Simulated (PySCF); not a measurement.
Isomers of C7H9FSi.

All values: PBE0/pcSseg-1 (PySCF) at GFN2-xTB geometries, gas phase, one conformer each.

(1) Rank by dipole moment, lowest first.
A. `[F:1][CH2:2][C:3]1=[CH:4][C@@:5]2([SiH3:6])[CH:7]=[CH:8][C@@H:9]12` with F1–C2–C3–C4 125°
B. `[CH:1]#[C:2][C@@H:3]1[SiH2:4]/[C:5](=[CH:6]/[CH3:7])[C@H:8]1[F:9]` with C2–C3–Si4–C5 -126°, C3–Si4–C5–C6 -170°, Si4–C5–C8–F9 -128°, C2–C3–C8–C5 131°
C. `C(F)C#CC1=C[SiH2][C@H]1C`
D. `[CH2:1]=[C:2]([F:3])[C:4](=[CH2:5])[C:6]#[C:7][CH2:8][SiH3:9]` with C1–C2–C4–C5 -178°
E. `C=CC#C[C@@]1([SiH3])C[C@H]1F`
F. `[CH3:1][C:2]#[C:3][C:4]1=[C:5]([F:6])[CH2:7][CH2:8][SiH2:9]1` with C4–C5–C7–C8 11°, C5–C7–C8–Si9 -15°, C7–C8–Si9–C4 13°, C3–C4–Si9–C8 173°

(2) Rank by HOMO–LUMO gap, lowest first.
A. `[CH3:1][C:2]#[C:3][C:4]1=[C:5]([F:6])[CH2:7][CH2:8][SiH2:9]1` with C4–C5–C7–C8 11°, C5–C7–C8–Si9 -15°, C7–C8–Si9–C4 13°, C3–C4–Si9–C8 173°
B. `[CH3:1][C:2]#[C:3][C@@H:4]1[SiH2:5][CH:6]=[CH:7][C@@H:8]1[F:9]` with C3–C4–Si5–C6 -93°, C4–Si5–C6–C7 -14°, C6–C7–C8–F9 148°, C3–C4–C8–C7 86°
C. `[CH:1]#[C:2][Si@H:3]1[C@H:4]([C:5](=[CH2:6])[CH3:7])[C@@H:8]1[F:9]` with Si3–C4–C5–C6 151°
D. `[CH2:1]=[C:2]([F:3])[C:4](=[CH2:5])[C:6]#[C:7][CH2:8][SiH3:9]` with C1–C2–C4–C5 -178°
E. `[CH3:1]/[CH:2]=[CH:3]\[C:4]1=[C:5]([F:6])[CH:7]=[CH:8][SiH2:9]1` with C2–C3–C4–C5 180°

(3) Rank by LUMO energy, highest first.
A. `[F:1][CH2:2][C:3]1=[CH:4][C@@:5]2([SiH3:6])[CH:7]=[CH:8][C@@H:9]12` with F1–C2–C3–C4 125°
B. `[CH2:1]=[C:2]([F:3])[C:4](=[CH2:5])[C:6]#[C:7][CH2:8][SiH3:9]` with C1–C2–C4–C5 -178°
C. `[CH3:1]/[CH:2]=[CH:3]\[C:4]1=[C:5]([F:6])[CH:7]=[CH:8][SiH2:9]1` with C2–C3–C4–C5 180°
D. `[CH3:1][C:2]#[C:3][C@@H:4]1[SiH2:5][CH:6]=[CH:7][C@@H:8]1[F:9]` with C3–C4–Si5–C6 -93°, C4–Si5–C6–C7 -14°, C6–C7–C8–F9 148°, C3–C4–C8–C7 86°
E. `[CH:1]#[C:2][Si@H:3]1[C@H:4]([C:5](=[CH2:6])[CH3:7])[C@@H:8]1[F:9]` with Si3–C4–C5–C6 151°
F. `C[C@@H]1[SiH2]C=C1C#CCF`

Results:

(1) F (1.23 D), C (1.43 D), E (1.67 D), A (1.88 D), B (2.13 D), D (2.31 D).

(2) E (4.21 eV), D (5.45 eV), C (5.86 eV), A (6.00 eV), B (6.40 eV).

(3) D (-0.49 eV), A (-0.64 eV), E (-0.77 eV), F (-1.16 eV), B (-1.34 eV), C (-1.83 eV).

All values together:

```tsv
SMILES	μ (D)	HOMO (eV)	LUMO (eV)	lowest IAO charge (e)	highest IAO charge (e)	lowest Hirshfeld charge (e)	highest Hirshfeld charge (e)
FCC1=C[C@@]2([SiH3])C=C[C@@H]12	1.88	-7.12	-0.64	-0.331 (F)	+0.602 (Si)	-0.132 (F)	+0.308 (Si)
C/C=C\C1=C(F)C=C[SiH2]1	1.68	-6.04	-1.83	-0.434 (C)	+0.752 (Si)	-0.140 (C)	+0.338 (Si)
C=CC#C[C@@]1([SiH3])C[C@H]1F	1.67	-6.66	-0.76	-0.296 (F)	+0.632 (Si)	-0.101 (F)	+0.326 (Si)
C[C@@H]1[SiH2]C=C1C#CCF	1.43	-7.04	-1.16	-0.419 (C)	+0.735 (Si)	-0.141 (C)	+0.342 (Si)
C=C(F)C(=C)C#CC[SiH3]	2.31	-6.79	-1.34	-0.548 (C)	+0.631 (Si)	-0.138 (C)	+0.334 (Si)
CC#CC1=C(F)CC[SiH2]1	1.23	-6.44	-0.45	-0.544 (C)	+0.785 (Si)	-0.154 (C)	+0.349 (Si)
CC#C[C@@H]1[SiH2]C=C[C@@H]1F	1.48	-6.89	-0.49	-0.434 (C)	+0.765 (Si)	-0.141 (C)	+0.349 (Si)
C#C[C@@H]1[SiH2]/C(=C/C)[C@H]1F	2.13	-7.23	-0.80	-0.432 (C)	+0.746 (Si)	-0.135 (C)	+0.353 (Si)
C#C[Si@H]1[C@H](C(=C)C)[C@@H]1F	1.89	-6.63	-0.77	-0.430 (C)	+0.777 (Si)	-0.156 (C)	+0.342 (Si)
```

Conformers: `[F:1][CH2:2][C:3]1=[CH:4][C@@:5]2([SiH3:6])[CH:7]=[CH:8][C@@H:9]12` with F1–C2–C3–C4 125°; `[CH3:1]/[CH:2]=[CH:3]\[C:4]1=[C:5]([F:6])[CH:7]=[CH:8][SiH2:9]1` with C2–C3–C4–C5 180°; `[CH2:1]=[C:2]([F:3])[C:4](=[CH2:5])[C:6]#[C:7][CH2:8][SiH3:9]` with C1–C2–C4–C5 -178°; `[CH3:1][C:2]#[C:3][C:4]1=[C:5]([F:6])[CH2:7][CH2:8][SiH2:9]1` with C4–C5–C7–C8 11°, C5–C7–C8–Si9 -15°, C7–C8–Si9–C4 13°, C3–C4–Si9–C8 173°; `[CH3:1][C:2]#[C:3][C@@H:4]1[SiH2:5][CH:6]=[CH:7][C@@H:8]1[F:9]` with C3–C4–Si5–C6 -93°, C4–Si5–C6–C7 -14°, C6–C7–C8–F9 148°, C3–C4–C8–C7 86°; `[CH:1]#[C:2][C@@H:3]1[SiH2:4]/[C:5](=[CH:6]/[CH3:7])[C@H:8]1[F:9]` with C2–C3–Si4–C5 -126°, C3–Si4–C5–C6 -170°, Si4–C5–C8–F9 -128°, C2–C3–C8–C5 131°; `[CH:1]#[C:2][Si@H:3]1[C@H:4]([C:5](=[CH2:6])[CH3:7])[C@@H:8]1[F:9]` with Si3–C4–C5–C6 151°.

Timing: 9 timed runs behind this (PBE0/pcSseg-1 NMR shielding; inputs of 18 atoms) took 41 to 93 s of wall time each (median 70 s), on one thread of Arm Neoverse N1 or Arm Neoverse V1. The hosts were shared, so the times are rough.
